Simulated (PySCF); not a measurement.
Identify the compound

The spectra below were simulated for a compound C$_{3}$H$_{10}$OSi$_{4}$.

¹H NMR (500 MHz, computed): δ 6.35 (m, 1H), 5.02 (m, 1H), 4.45 (m, 2H), 4.00 (m, 2H), 3.71 (s, 3H), 2.25 (d, 1H).

¹³C{¹H} NMR (computed): δ 109.1 (CH), 85.3 (C), 55.4 (CH3).

Computational details: GIAO PBE0/pcSseg-1 shieldings, geometry: GFN2-xTB, in PySCF 2.14 (fast rotation and ring inversion assumed for equivalent nuclei, relativity neglected, gas phase, one computed conformer).

References, each an isolated molecule treated in the same way: ¹H (σref 31.72) and ¹³C (σref 186.93) vs TMS.

Q: Which of these isomers gave the spectra?
A. C#C[Si@@]1(C)[SiH2][SiH2][Si@@H]1O
B. CC#C[Si@H]1[SiH2][Si@H](O)[SiH2]1
C. CC#C[Si@H]1[SiH2][Si@@H](O)[SiH2]1
D. O=CC#C[Si@H]([SiH3])[SiH2][SiH3]
E. C#C[Si@H]1[SiH2][Si@@H](OC)[SiH2]1
F. C#C[Si@@H]1[SiH2][SiH2][Si@@H]1OC

A: E. 

1. Rings plus π bonds: 3 (1 ring in the answer).
2. 3 carbon signals for 3 carbons: no two carbons are equivalent.
3. Carbon types of the structure: 1 × C, 1 × CH, 1 × CH3, leaving 6 H on heteroatoms.
4. δC 109.1: terminal alkyne carbon.
5. δC 85.3: alkyne carbon; the triple bond shields along its axis, which puts it between sp3 and sp2 carbons.
6. δC 55.4: methyl carbon bonded to O; the inductive effect lowers its shielding.
7. δH 3.71: hydrogen on a methyl carbon bonded to O; its carbon carries O, an electronegative neighbour.
8. δH 2.25: hydrogen on a terminal alkyne carbon; it lies on the axis of the triple bond, in its shielding cone.

The others: C#C[Si@@]1(C)[SiH2][SiH2][Si@@H]1O would give 7 signals for carbon-bound and other non-exchanging H, not 6; O=CC#C[Si@H]([SiH3])[SiH2][SiH3] has carbons computed at 181.2, 115.0, 107.1, with a different DEPT pattern; CC#C[Si@H]1[SiH2][Si@H](O)[SiH2]1 would give 5 signals for carbon-bound and other non-exchanging H, not 6; C#C[Si@@H]1[SiH2][SiH2][Si@@H]1OC would give 8 signals for carbon-bound and other non-exchanging H, not 6; CC#C[Si@H]1[SiH2][Si@@H](O)[SiH2]1 would give 5 signals for carbon-bound and other non-exchanging H, not 6.

Shifts are as computed. Against solution values, carbons near 30 ppm lie about +3 ppm off and those near 130 ppm about +5 ppm. Of 1211 compounds with measured shifts, 218 miss one by over three times the rms of a fit or turn the order of signals round; such compounds aren't used in these exercises. Multiplicities follow the n + 1 count of equivalent neighbours, as no J values were calculated; m marks all less simple cases, F and P coupling included.

Time and hardware: 6 timed runs behind this (PBE0/pcSseg-1 NMR shielding; inputs of 18 atoms) needed 42 s to 2.6 min of wall time each (median 55 s), on one thread of Intel Xeon Platinum 8488C or Intel Xeon at 2.5 GHz. The hosts were shared with other jobs, which can slow a run.
